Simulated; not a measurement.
The gradient vanishes at this geometry of Br3In (charge +1), reached from a start meant as [InBr3]+.

```xyz
4

In    -1.8594     2.3627    -2.0866
Br    -1.4658    -0.1464    -0.6368
Br     0.7057    -0.7807     0.7337
Br     2.6196    -1.4356     1.9898
```
Charge +1, spin multiplicity 2.

Task: Is this stationary point a minimum or a saddle point for PBE/def2-TZVP with def2 ECPs, unrestricted? Give the evidence from the Hessian.

Result: First-order saddle, 49i cm⁻¹. Vibrational wavenumbers (cm⁻¹): 49i, 12, 82, 109, 150, 237. The lowest imaginary mode moves mainly Br3, Br4. Stepping along it and relaxing lowers the energy by 1.13 kcal/mol: the bonds are kept (that point against this one: Br–In 2.72 against 2.92 Å; Br–Br 2.33/2.74 against 2.38/2.64 Å; sorted bond angles differing by up to 29°, perhaps another electronic state), and the point group is then Cs (very flat minimum (lowest mode 12 cm⁻¹; its symmetry is not resolved)). Another start of this set ends 16.3 kcal/mol lower than the final point (the intended structure, bonds In1–Br2, In1–Br3, In1–Br4; C2v). At the final point <S²> = 0.75. Spin–orbit coupling is left out, which matters for heavy atoms.
